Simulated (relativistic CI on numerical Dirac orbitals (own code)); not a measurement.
# Sensitivity of the levels of Lv XXXII to α and to the nuclear radius

Computed by Dirac-Coulomb-Breit CI, separate exchange-only KLI orbitals for each configuration, derivatives by finite differences, unscaled Slater integrals, QED left out (own radial code, finite nucleus).

Configuration list (outside the closed core [Xe] 4f14 5d10): 5f⁵6s², 5f⁴6s²7s, 5f³6s²7s², 5f⁴6s7s², 5f⁵7s². The list is cut by size and lacks configurations that can hold low levels.

With x = (α/α₀)² − 1 an excitation energy changes as ω = ω₀ + qx; K = 2q/ω₀ is the relative enhancement. Terms are leading LS components, so labels can repeat. The field-shift factor is F = δν/δ⟨r²⟩ for the transition from the lowest level.

Lowest level 5f⁵6s² ⁴G°5/2.

```csv
Level,ω₀ (cm⁻¹),q (cm⁻¹),F (GHz/fm²)
5f⁵6s² ⁶H°7/2,64615.4,68400,77.9
5f⁵6s² ⁶H°5/2,70697.5,66670,77.5
5f⁵6s² ⁴F°3/2,74351.6,66700,78.3
5f⁵6s² ⁶F°1/2,82226.3,69770,82.8
5f⁵6s² ²L°15/2,89263.1,64040,79.3
5f⁵6s² ⁶H°9/2,89402.0,73340,87.7
5f⁵6s² ⁴I°11/2,96456.6,69690,85.8
5f⁵6s² ⁴L°13/2,99986.2,69200,86.2
5f⁵6s² ⁶F°7/2,103303.6,79050,95.8
5f⁵6s² ⁴G°9/2,115169.8,77420,96.7
5f⁵6s² ⁴P°5/2,123497.9,74100,95
5f⁵6s² ⁴G°11/2,128882.1,77870,99.9
5f⁵6s² ⁴P°3/2,134612.6,68730,92.1
```

At this charge energies of transitions that change n are usually good to better than 1 %, and those within a shell (Δn = 0) to a few per cent. Terms inside the open d or f shell come out 10 to 20 % too wide with unscaled integrals.

Which transition from the lowest level has the largest |K|?

5f⁵6s² ⁶H°7/2 at 64615.4 cm⁻¹, K = 2.12.
